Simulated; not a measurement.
Born–Oppenheimer molecular dynamics of ClHInO (4 atoms, charge 0, multiplicity 2). It starts at the highest image of a converged band. Of that band: Neighbouring images differ by up to 2.0 eV, so the band resolves the path poorly. A vibrational analysis at the climbing image gives one clearly imaginary mode, 1151i cm⁻¹: a first-order saddle point.

Theory: UKS PBE0/def2-SVP.

- ensemble: NVE (velocity Verlet)
- time step: 0.5 fs
- steps asked: 200
- starting velocities drawn for: 100 K
- seed: 12261

Frames 1 fs apart, positions in Å.

Velocities at 85.0 fs (Å/ps):

```
O -4.33 -10.13 6.56
In 2.93 0.40 0.40
Cl -7.01 1.96 -2.70
H -18.76 46.86 -54.23
```

```xyz
4
Properties=species:S:1:pos:R:3 time_fs=85.0 energy_less_start_eV=-0.559 T=2270
O -1.735 -0.321 -0.107
In 0.317 0.079 -0.009
Cl 1.977 -1.376 1.262
H -1.098 0.501 -0.648
4
Properties=species:S:1:pos:R:3 time_fs=86.0 energy_less_start_eV=-0.754 T=3015
O -1.738 -0.331 -0.101
In 0.320 0.079 -0.008
Cl 1.970 -1.374 1.260
H -1.146 0.543 -0.703
4
Properties=species:S:1:pos:R:3 time_fs=87.0 energy_less_start_eV=-1.096 T=4334
O -1.740 -0.338 -0.097
In 0.324 0.079 -0.007
Cl 1.963 -1.372 1.257
H -1.244 0.567 -0.755
4
Properties=species:S:1:pos:R:3 time_fs=88.0 energy_less_start_eV=-1.522 T=5983
O -1.740 -0.343 -0.093
In 0.327 0.079 -0.006
Cl 1.955 -1.369 1.253
H -1.381 0.567 -0.795
4
Properties=species:S:1:pos:R:3 time_fs=89.0 energy_less_start_eV=-2.027 T=7933
O -1.738 -0.346 -0.091
In 0.331 0.079 -0.005
Cl 1.948 -1.367 1.250
H -1.549 0.537 -0.816
4
Properties=species:S:1:pos:R:3 time_fs=90.0 energy_less_start_eV=-2.548 T=9937
O -1.735 -0.347 -0.091
In 0.335 0.078 -0.004
Cl 1.940 -1.363 1.247
H -1.738 0.474 -0.812
4
Properties=species:S:1:pos:R:3 time_fs=91.0 energy_less_start_eV=-2.927 T=11397
O -1.732 -0.345 -0.093
In 0.339 0.078 -0.003
Cl 1.931 -1.361 1.243
H -1.936 0.383 -0.786
4
Properties=species:S:1:pos:R:3 time_fs=92.0 energy_less_start_eV=-3.058 T=11915
O -1.727 -0.342 -0.096
In 0.342 0.078 -0.002
Cl 1.923 -1.357 1.239
H -2.134 0.276 -0.745
4
Properties=species:S:1:pos:R:3 time_fs=93.0 energy_less_start_eV=-3.013 T=11742
O -1.723 -0.339 -0.099
In 0.346 0.077 -0.001
Cl 1.915 -1.354 1.235
H -2.330 0.163 -0.698
4
Properties=species:S:1:pos:R:3 time_fs=94.0 energy_less_start_eV=-2.805 T=10931
O -1.718 -0.336 -0.102
In 0.350 0.077 0.000
Cl 1.906 -1.351 1.231
H -2.515 0.046 -0.645
4
Properties=species:S:1:pos:R:3 time_fs=95.0 energy_less_start_eV=-2.429 T=9483
O -1.714 -0.332 -0.106
In 0.353 0.076 0.002
Cl 1.897 -1.347 1.227
H -2.674 -0.077 -0.580
4
Properties=species:S:1:pos:R:3 time_fs=96.0 energy_less_start_eV=-2.030 T=7949
O -1.712 -0.328 -0.111
In 0.357 0.075 0.003
Cl 1.888 -1.343 1.223
H -2.791 -0.206 -0.498
```

Of the whole run (100 fs, mean temperature of the second half 6834 K): The conserved energy wandered by up to 12.8 meV per atom (net -0.6 meV per atom), which is poor conservation. The system heated up, since it started high on the potential surface and ran downhill. A run of 0.1 ps of so small a system gives no equilibrium averages.

Time of the run: 4.7 min on 1 thread of AMD EPYC 9R45 96-Core Processor (Zen 5), with other jobs on the host, peak memory 0.23 GiB.
